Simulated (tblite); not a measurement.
Compound: C8H14Si.
Atom-mapped SMILES: `[CH:1]#[C:2][C@@:3]([CH3:4])([SiH2:5][CH3:6])[C:7](=[CH2:8])[CH3:9]` (hydrogens: H10 on C1; H11, H12, H13 on C4; H14, H15 on Si5; H16, H17, H18 on C6; H19, H20 on C8; H21, H22, H23 on C9)

Computed with GFN2-xTB (tblite), gas phase: L-BFGS steps from a force-field or distance-geometry start until the largest atomic force falls under 0.01 eV/Å.

Step 58: E = -704.5614 eV
```
atom  x, y, z in Å  |  force x, y, z in eV/Å
C1      1.6182    2.0521   -1.4346   -0.033   0.020   0.020
C2      0.7786    1.3097   -1.0103   -0.021   0.025   0.004
C3     -0.2130    0.3415   -0.5818   -0.020  -0.004  -0.021
C4     -1.4341    0.4662   -1.5061   -0.004   0.003   0.023
Si5     0.6363   -1.3758   -0.8537    0.012  -0.042   0.008
C6      1.9060   -1.6350    0.5232    0.009   0.006   0.010
C7     -0.5963    0.5265    0.8655   -0.024   0.034  -0.028
C8     -0.0119    1.4066    1.6649    0.019   0.010  -0.028
C9     -1.7015   -0.3471    1.3806   -0.014   0.003  -0.015
H10     2.3339    2.7370   -1.7814   -0.008  -0.007   0.010
H11    -2.1740   -0.2988   -1.2859    0.022  -0.022   0.000
H12    -1.9055    1.4421   -1.3971    0.026   0.034   0.035
H13    -1.1255    0.3536   -2.5431    0.004   0.001  -0.010
H14    -0.3762   -2.4409   -0.8330   -0.023  -0.028  -0.012
H15     1.2616   -1.3467   -2.1800    0.006  -0.016   0.003
H16     1.4244   -1.7912    1.4837   -0.007   0.009   0.013
H17     2.5477   -0.7644    0.6161    0.037  -0.002   0.012
H18     2.5324   -2.4978    0.3241    0.005   0.001  -0.013
H19    -0.3062    1.5098    2.6967    0.026  -0.010  -0.004
H20     0.7645    2.0654    1.3207    0.049   0.017  -0.012
H21    -1.6341   -1.3552    0.9785    0.009  -0.022   0.004
H22    -1.6608   -0.3969    2.4664   -0.037  -0.009  -0.002
H23    -2.6690    0.0661    1.0967   -0.031  -0.005   0.002
```

Step 59: E = -704.5621 eV
```
atom  x, y, z in Å  |  force x, y, z in eV/Å
C1      1.6161    2.0546   -1.4319   -0.031   0.020   0.017
C2      0.7776    1.3091   -1.0112   -0.035   0.024   0.004
C3     -0.2143    0.3410   -0.5838   -0.016  -0.022  -0.021
C4     -1.4360    0.4660   -1.5069   -0.002   0.026   0.001
Si5     0.6361   -1.3754   -0.8530    0.043  -0.056   0.035
C6      1.9074   -1.6362    0.5243    0.005   0.009   0.004
C7     -0.5966    0.5260    0.8633   -0.026   0.035  -0.025
C8     -0.0101    1.4061    1.6610    0.015   0.001  -0.022
C9     -1.7019   -0.3468    1.3802   -0.021   0.009  -0.014
H10     2.3313    2.7409   -1.7761    0.001  -0.001   0.005
H11    -2.1772   -0.2992   -1.2905    0.038  -0.015   0.005
H12    -1.9056    1.4428   -1.3933    0.019   0.021   0.027
H13    -1.1272    0.3585   -2.5450   -0.003  -0.001   0.007
H14    -0.3744   -2.4413   -0.8286   -0.034  -0.035  -0.015
H15     1.2633   -1.3491   -2.1778    0.008  -0.014  -0.010
H16     1.4246   -1.7922    1.4850    0.011   0.011  -0.009
H17     2.5511   -0.7664    0.6172    0.020  -0.014   0.013
H18     2.5338   -2.4997    0.3241   -0.016   0.018  -0.006
H19    -0.3042    1.5094    2.6925    0.026  -0.004   0.013
H20     0.7681    2.0632    1.3171    0.041   0.015  -0.015
H21    -1.6359   -1.3565    0.9813    0.016  -0.010   0.004
H22    -1.6606   -0.3930    2.4660   -0.037  -0.014   0.001
H23    -2.6702    0.0652    1.0963   -0.022  -0.003  -0.001
```

Step 60: E = -704.5629 eV
```
atom  x, y, z in Å  |  force x, y, z in eV/Å
C1      1.6133    2.0575   -1.4289   -0.024   0.022   0.010
C2      0.7760    1.3088   -1.0120   -0.046   0.016   0.001
C3     -0.2158    0.3399   -0.5862   -0.003  -0.035  -0.011
C4     -1.4379    0.4665   -1.5075   -0.001   0.035  -0.020
Si5     0.6367   -1.3761   -0.8516    0.054  -0.054   0.046
C6      1.9092   -1.6376    0.5258    0.002   0.011  -0.001
C7     -0.5977    0.5261    0.8605   -0.021   0.026  -0.012
C8     -0.0082    1.4062    1.6563    0.010  -0.006  -0.010
C9     -1.7028   -0.3464    1.3793   -0.024   0.013  -0.008
H10     2.3286    2.7444   -1.7709    0.005   0.005   0.003
H11    -2.1796   -0.3003   -1.2954    0.053   0.001   0.006
H12    -1.9054    1.4439   -1.3874    0.008   0.003   0.015
H13    -1.1287    0.3649   -2.5467   -0.014  -0.001   0.022
H14    -0.3733   -2.4422   -0.8245   -0.036  -0.037  -0.017
H15     1.2653   -1.3519   -2.1753    0.008  -0.013  -0.017
H16     1.4252   -1.7935    1.4866    0.029   0.011  -0.026
H17     2.5553   -0.7691    0.6189    0.004  -0.019   0.014
H18     2.5354   -2.5013    0.3235   -0.032   0.025   0.005
H19    -0.3018    1.5097    2.6878    0.027   0.001   0.021
H20     0.7726    2.0612    1.3129    0.023   0.005  -0.017
H21    -1.6375   -1.3579    0.9833    0.022   0.010   0.005
H22    -1.6613   -0.3899    2.4654   -0.034  -0.015  -0.002
H23    -2.6722    0.0641    1.0962   -0.014  -0.002  -0.006
```

Step 61: E = -704.5638 eV
```
atom  x, y, z in Å  |  force x, y, z in eV/Å
C1      1.6095    2.0614   -1.4246   -0.019   0.019   0.004
C2      0.7729    1.3092   -1.0128   -0.038   0.008  -0.007
C3     -0.2176    0.3382   -0.5889    0.014  -0.034   0.003
C4     -1.4398    0.4667   -1.5087    0.006   0.038  -0.039
Si5     0.6377   -1.3779   -0.8498    0.039  -0.038   0.037
C6      1.9109   -1.6383    0.5273    0.002   0.011  -0.005
C7     -0.5993    0.5268    0.8573   -0.007   0.011   0.008
C8     -0.0050    1.4055    1.6514    0.005  -0.012   0.004
C9     -1.7043   -0.3457    1.3784   -0.022   0.016  -0.001
H10     2.3254    2.7491   -1.7639    0.004   0.007   0.003
H11    -2.1813   -0.3012   -1.2994    0.052   0.013   0.010
H12    -1.9043    1.4454   -1.3835   -0.002  -0.019   0.003
H13    -1.1301    0.3683   -2.5485   -0.022   0.003   0.030
H14    -0.3743   -2.4428   -0.8211   -0.026  -0.033  -0.018
H15     1.2668   -1.3546   -2.1735    0.006  -0.016  -0.015
H16     1.4260   -1.7933    1.4880    0.040   0.009  -0.029
H17     2.5596   -0.7716    0.6203   -0.008  -0.016   0.012
H18     2.5362   -2.5025    0.3235   -0.038   0.020   0.014
H19    -0.2970    1.5098    2.6834    0.027   0.003   0.020
H20     0.7792    2.0576    1.3086   -0.001  -0.010  -0.018
H21    -1.6376   -1.3593    0.9865    0.023   0.033   0.004
H22    -1.6633   -0.3862    2.4649   -0.029  -0.012  -0.007
H23    -2.6748    0.0624    1.0950   -0.004  -0.004  -0.012
```

Q: Estimate the geometry and energy of step 62. (The exact step hangs on the optimiser's Hessian estimate; all steps are aligned on step 61, rigid shifts and turns removed.)

A: E = -704.5647 eV, largest force 0.053 eV/Å
```
atom  x, y, z in Å  |  force x, y, z in eV/Å
C1      1.6052    2.0662   -1.4194   -0.014   0.018  -0.002
C2      0.7686    1.3106   -1.0139   -0.017  -0.001  -0.010
C3     -0.2193    0.3364   -0.5913    0.023  -0.017   0.014
C4     -1.4409    0.4665   -1.5108    0.005   0.018  -0.036
Si5     0.6386   -1.3802   -0.8485    0.005  -0.011   0.012
C6      1.9117   -1.6377    0.5284    0.002   0.009  -0.008
C7     -0.6009    0.5275    0.8548    0.008  -0.006   0.023
C8     -0.0005    1.4031    1.6480    0.003  -0.013   0.016
C9     -1.7060   -0.3446    1.3778   -0.012   0.017   0.007
H10     2.3219    2.7551   -1.7552   -0.004   0.006   0.003
H11    -2.1828   -0.3007   -1.3005    0.043   0.020   0.011
H12    -1.9019    1.4469   -1.3856   -0.008  -0.030  -0.005
H13    -1.1314    0.3649   -2.5501   -0.023   0.012   0.021
H14    -0.3774   -2.4429   -0.8194   -0.005  -0.024  -0.017
H15     1.2673   -1.3561   -2.1732    0.002  -0.021  -0.003
H16     1.4266   -1.7902    1.4889    0.037   0.004  -0.018
H17     2.5630   -0.7732    0.6207   -0.011  -0.002   0.007
H18     2.5353   -2.5027    0.3249   -0.030   0.003   0.017
H19    -0.2896    1.5083    2.6810    0.024   0.002   0.013
H20     0.7876    2.0516    1.3053   -0.021  -0.021  -0.019
H21    -1.6355   -1.3605    0.9913    0.018   0.050   0.000
H22    -1.6668   -0.3813    2.4647   -0.025  -0.005  -0.011
H23    -2.6773    0.0600    1.0921    0.000  -0.007  -0.018
```

The energy changes by -0.0008 eV. The first-order estimate −F·Δx gives -0.0012 eV and the mean of the old and new forces, exact on a quadratic surface, -0.0008 eV. The step makes an angle of 74° with the force vector and moves no atom by more than 0.011 Å.

What follows is the cost of the whole relaxation. The run took 3.3 s of wall time on Arm Neoverse N1, one thread, shared host with 64 logical CPUs at a one-minute load of 59.
